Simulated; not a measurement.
## CAlClO−: where a starting geometry ends

The starting geometry of this gas-phase doublet was optimised with GFN2-xTB.

```xyz
4

C     0.7951    1.1745    1.3401
Al    0.2151   -0.5472    0.4528
Cl    0.2376   -0.7609   -1.7962
O    -0.1442    1.3631    0.4870
```

Q: Where would you expect an optimisation with r2SCAN-D4/def2-SVPD to take it?

A: A bond breaks, giving a structure given below by its coordinates. Contacts that open: Al2–O4 (1.94 → 3.14 Å).

The energy falls by 1.27 eV over 23 steps:

```
step  E − E(last) (eV)
   1             1.271
   3             1.003
   6             0.699
   8             0.655
  11             0.620
  13             0.296
  16             0.026
  18             0.005
  21             0.000
  23             0.000
```

Final geometry (Å):

```yaml
atoms:
  - { symbol: C, position_ang: [0.2018, 1.0503, 0.6743] }
  - { symbol: Al, position_ang: [0.2554, -0.9482, 0.4269] }
  - { symbol: Cl, position_ang: [0.5246, -0.9554, -1.8615] }
  - { symbol: O, position_ang: [0.1219, 2.0829, 1.2441] }
```

The end wasn't checked by frequencies. Open shells are spin-unrestricted. Run with an electronic-structure code, 75 s on 2 threads of Intel(R) Xeon(R) 6975P-C (Granite Rapids) (shared host).
